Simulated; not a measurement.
A set of 12 reactions (redistribution), with CCSD(T)/CBS values in kJ/mol:

```tsv
reaction	ΔE
`OCBO[SiH3]` + `NB(O)Cl` → `OBCO` + `NB(Cl)O[SiH3]`	-6.3
`C[O][Ge]([F])([SH])[Cl]` + `CC1C[SiH2]1` → `C[O][GeH]([F])[SH]` + `C[C@H]1C[Si@H]1Cl`	-19.0
`N[SiH2][CH2][GeH2][NH2]` + `[SiH3]I` → `N[SiH2]I` + `[NH2][GeH2][CH2][SiH3]`	-3.2
`C=[C](C)[GeH2][F]` + `BO[SiH2]S[SiH3]` → `BO[SiH2][GeH2][F]` + `C=C(C)S[SiH3]`	102.7
`[OH][Zr]([F])([SH])[Cl]` + `[SiH3][GeH2][Cl]` → `[F][Zr]([SH])([Cl])[Cl]` + `[OH][GeH2][SiH3]`	36.1
`NB(O)CF` + `[SiH3]C1C=C1` → `NB(O)C1C=C1` + `FC[SiH3]`	11.8
`C[O][InH][Cl]` + `BC(=C)C` → `C[O][InH2]` + `B/C(C)=C/Cl`	171.3
`C#CB(O)F` + `C[CH](C)[Mg][F]` → `C#CB(F)F` + `C[CH](C)[Mg][OH]`	52.6
`[AlH2][B]1CC1` + `[SiH3]C[AsH2]` → `[AsH2]CB1CC1` + `[AlH2][SiH3]`	-29.4
`C=[CH][SnH2][Br]` + `F[SiH](F)Br` → `[Br][SnH2][Br]` + `C=C[SiH](F)F`	-27.0
`[CH3][AlH][CH2]S` + `F[SiH2]NC[SiH3]` → `[CH3][AlH][NH]C[SiH3]` + `F[SiH2]CS`	-13.8
`C=C[Si](C)(F)Cl` + `CB(F)[SiH3]` → `C=C[Si](F)(F)Cl` + `CB(C)[SiH3]`	-4.2
```

Gas-phase electronic energies from the program, PBE0-D4/def2-TZVP geometries. CBS: MP2 limit from def2 TZ/QZ plus the TZ coupled-cluster correction, frozen cores. This one scheme is used for every species. Functionals use def2-TZVPP. B3LYP here is the variant with VWN-RPA as its local correlation; programs differ in this. def2 core potentials past Kr. For As, Br, Ge, I, In, Mg, Sn, Zr outer-core shells are correlated without core-valence functions, which leaves a few kJ/mol of doubt a bond. Scalar relativity is left out up to krypton. Each species was taken in one conformer, which may not be the lowest. Close contacts that the SMILES don't draw, and that count in the energies: S···Al 2.50 Å in `[CH3][AlH][CH2]S`.

(1) Give the mean, mean absolute and largest difference (level minus CCSD(T)/CBS, kJ/mol) for: PBE-D4, PBE0-D4, B3LYP-D4, ωB97X-V, ωB97M-V, B2PLYP, PBE, r2SCAN, PBE0, MP2/def2-TZVPP, SCS-MP2/def2-TZVPP, CCSD(T)/def2-TZVPP, MP2/def2-QZVPP, CCSD/CBS(def2). (Best estimate.)

The largest T1 diagnostic in the set is 0.017, for `C[O][InH2]` (customary mark 0.02).

CCSD(T)/CBS is a level of theory with its own doubt, and the functionals carry their triple-zeta basis error, so these figures describe this set and don't rank the functionals.

Answers

(1) The program gave:
| level | mean | mean absolute | largest |
| --- | --- | --- | --- |
| PBE-D4 | -3.3 | 6.9 | -25.0 |
| PBE0-D4 | -1.7 | 4.9 | -13.9 |
| B3LYP-D4 | -2.0 | 4.2 | -10.6 |
| ωB97X-V | 0.0 | 2.8 | -6.9 |
| ωB97M-V | 0.5 | 2.5 | -7.6 |
| B2PLYP | -1.2 | 2.7 | -5.9 |
| PBE | -3.6 | 6.6 | -23.4 |
| r2SCAN | -2.0 | 3.5 | -12.8 |
| PBE0 | -2.0 | 4.7 | -12.6 |
| MP2/def2-TZVPP | 0.8 | 2.2 | 7.5 |
| SCS-MP2/def2-TZVPP | 0.5 | 1.9 | 3.7 |
| CCSD(T)/def2-TZVPP | 0.2 | 2.0 | -5.8 |
| MP2/def2-QZVPP | 0.6 | 1.4 | 5.2 |
| CCSD/CBS(def2) | 0.3 | 1.7 | 4.7 |

Wall-clock times of runs on species here (5 to 15 atoms): PBE-D4/def2-TZVPP single point (48 runs), 1 to 7 s each on 2 to 4 threads, plus one NVIDIA H100 GPU for 4 of the runs; CCSD(T)/def2-QZVPP single point, 3.9 s on one NVIDIA H100 GPU, with 2 threads; wB97X-V/def2-TZVPP single point (48 runs), 2.8 to 19 s each on 2 to 4 threads, plus one NVIDIA H100 GPU for 4 of the runs; wB97M-V/def2-TZVPP single point (48 runs), 3.6 to 27 s each on 2 to 4 threads, plus one NVIDIA H100 GPU for 4 of the runs; PBE0-D4/def2-TZVP relaxation (48 runs), 5.5 s to 2.6 min each on 2 to 4 threads, plus one NVIDIA H100 GPU for 6 of the runs; PBE0-D4/def2-TZVP vibrational analysis (32 runs), 29 s to 3.8 min each on 2 to 4 threads. They ran on various AMD EPYC, Arm Neoverse and Intel Xeon processors (where recorded). Some hosts and some GPUs were shared, so the times are rough. The program was a development build.
